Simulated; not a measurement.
Harmonic frequencies (cm⁻¹) at PBE0-D4/def2-TZVP from the program: 41, 139, 147, 157, 200, 396, 574, 606, 651, 677, 706, 765, 1230, 1376, 1446, 1446, 3059, 3135, 3143, 3158, 3238.

**Question.** Which molecule is it?
A. `[CH3][In][OH]`•
B. `[CH2][Ga]([CH3])[Cl]`•
C. `C[CH2][Ga][Cl]`•
D. `[CH2][InH][CH3]`•

**Answer.** B.

Wall times of runs on species here: PBE0-D4/def2-TZVP vibrational analysis (4 runs), 51 s to 2.8 min each. They ran on 4 threads of Arm Neoverse V1 or Intel Xeon 6975P-C (where recorded). Some shared hosts; development build.
